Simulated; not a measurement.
Reactions of C$_{4}$H$_{6}$F$_{4}$ (`FCC(F)C(F)CF`).

Calculated with an electronic-structure code (gas phase, PBE0-D4/def2-TZVP geometries, no zero-point term in ΔE). CCSD(T)/CBS is the MP2 limit (def2-TZVPP, def2-QZVPP) plus CCSD(T) − MP2 in def2-TZVPP, frozen cores. This one scheme is used for every species, atoms too. DFT in def2-TZVPP. Open shells (•) are unrestricted, without spin–orbit coupling. Spin–orbit coupling would lower the free atoms: a little for C, F. def2 core potentials past Kr. For I, Sn outer-core shells are correlated without core-valence functions, so the limit isn't a true one: a few kJ/mol of doubt a bond, and 10 to 20 or more in all where bonds break to atoms. Each species was taken in one conformer, which may not be the lowest.

| reaction | CCSD(T)/CBS(def2) (kcal/mol) |
| --- | --- |
| `FC[C@@H](F)[C@H](F)CF` + `NC=O` → `O=CNCF` + `FCC(F)CF` | 3.0 |
| `FC[C@@H](F)[C@H](F)CF` + `OBF` → `FBOCF` + `FCC(F)CF` | ? |
| `FC[C@@H](F)[C@H](F)CF` + `OC(F)F` → `FC[C@@H](F)[C@@H](F)OC(F)F` + fluoromethane | 8.2 |
| `FC[C@@H](F)[C@H](F)CF` + `[SH][SnH2][Cl]` → `FC[S][SnH2][Cl]` + `FCC(F)CF` | 5.2 |
| `FC[C@@H](F)[C@H](F)CF` + `OB[SiH3]` → `FCOB[SiH3]` + `FCC(F)CF` | 8.4 |
| `FC[C@@H](F)[C@H](F)CF` + H₂O → `OC(F)CF` + `FCCF` | ? |
| `FC[C@@H](F)[C@H](F)CF` → `FCCC(F)(F)CF` | -9.7 |
| `FC[C@@H](F)[C@H](F)CF` → 4 C• + 4 F• + 6 H• | ? |
| `FC[C@@H](F)[C@H](F)CF` + HI → `FCC(F)I` + `FCCF` | 5.0 |
| `FC[C@@H](F)[C@H](F)CF` + `OC(F)F` → `FCC(F)OC(F)F` + `FCCF` | 7.8 |

(1) Fill in the missing values. (Estimate.)

Largest T1 diagnostic: 0.016, for `NC=O`.

## Answers

(1) The program gave: `FC[C@@H](F)[C@H](F)CF` + `OBF` → `FBOCF` + `FCC(F)CF`: +9.0 kcal/mol; `FC[C@@H](F)[C@H](F)CF` + H₂O → `OC(F)CF` + `FCCF`: +4.8 kcal/mol; `FC[C@@H](F)[C@H](F)CF` → 4 C• + 4 F• + 6 H•: +1332.5 kcal/mol.

Wall-clock times of runs on species here (2 to 15 atoms): PBE0-D4/def2-TZVPP single point (20 runs), 0.2 to 15 s each on 2 to 4 threads, plus one NVIDIA H100 GPU for 4 of the runs; PBE0-D4/def2-TZVP vibrational analysis (17 runs), 0.8 s to 4 min each on 2 to 4 threads, plus one NVIDIA H100 GPU for 2 of the runs. They ran on various AMD EPYC and Arm Neoverse processors (where recorded). Some hosts and some GPUs were shared with other jobs. The program was a development build.
